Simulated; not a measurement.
Values are calculated unless marked as measured or tabulated.
Isoelectronic series with 70 electrons, each ion in its NIST ground configuration. Code: a radial shooting solver on a logarithmic mesh with Libxc functionals. Model: Dirac Kohn-Sham, PBE, spin-unpolarised, spherical densities, point nucleus; open shells fill j = l - 1/2 first. Total energies (hartree) and mean radii <r> (bohr) (* marks an orbital that is empty in some or all of the ions):

| ion | configuration | E (hartree) | 5d5/2* | 5d3/2 | 5p3/2 |
|---|---|---|---|---|---|
| Cm26+ | [Xe] 4f14 5d2 | -31102.9634 | 0.7062 | 0.6902 | 0.6583 |
| Es29+ | [Xe] 4f14 5d2 | -33660.0707 | 0.6609 | 0.6453 | 0.6202 |
| No32+ | [Xe] 4f14 5d2 | -36365.2612 | 0.6215 | 0.6061 | 0.5863 |
| Db35+ | [Xe] 4f14 5d2 | -39230.0446 | 0.5868 | 0.5715 | 0.5559 |
| Hs38+ | [Xe] 4f14 5d2 | -42268.5911 | 0.5559 | 0.5407 | 0.5286 |

Run times: 5 timed runs behind this needed 0.22 to 0.23 s of wall time each (median 0.22 s), on one thread (processor not recorded).
